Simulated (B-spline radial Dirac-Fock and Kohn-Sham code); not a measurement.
## Mt: input and output of one calculation

ΔSCF core binding energies without Breit or QED terms, calculated with a B-spline atomic structure program.

Input (task.json):

```json
{"items": [{"Z": 109, "q": 0, "cfg": [[1, 0, 2], [2, 0, 2], [2, 1, 6], [3, 0, 2], [3, 1, 6], [3, 2, 10], [4, 0, 2], [4, 1, 6], [4, 2, 10], [4, 3, 14], [5, 0, 2], [5, 1, 6], [5, 2, 10], [5, 3, 14], [6, 0, 2], [6, 1, 6], [6, 2, 7], [7, 0, 2]], "A": 277, "rrms": 6.0196, "do": "settings", "holes": ["K", "L3", "M5"],
  "settings": [{"rel": "dirac", "method": "hf", "nuc": "fermi", "radius_factor": 1.0, "rmax": 30.0, "h": 0.3, "order": 8, "points": 10, "c_factor": 1.0, "maxit": 60, "damp": 0.5, "ndamp": 3, "tol": 1e-08}]}]}
```

Command: `python xray2_run.py task.json out`

Ground-state iterations:

```
iter   energy (Ha)        error
   1   -43918.92002499  7.83e+00
   2   -43924.34125834  4.96e-01
   3   -43925.64347771  1.57e-01
   4   -43925.67140731  6.81e-02
   5   -43925.67507303  1.17e-02
   6   -43925.67537228  1.65e-03
   7   -43925.67538527  1.55e-04
   8   -43925.67538554  3.20e-05
   9   -43925.67538555  1.89e-05
  10   -43925.67538556  7.17e-07
```

The ground state converged in 10 iterations, with total energy -43925.67539 Ha, virial ratio 1.72252 and highest orbital energy -9.55 eV. ΔSCF binding energies: K (1s) 178677.9 eV, L3 (2p3/2) 25644.6 eV, M5 (3d5/2) 5744.8 eV.
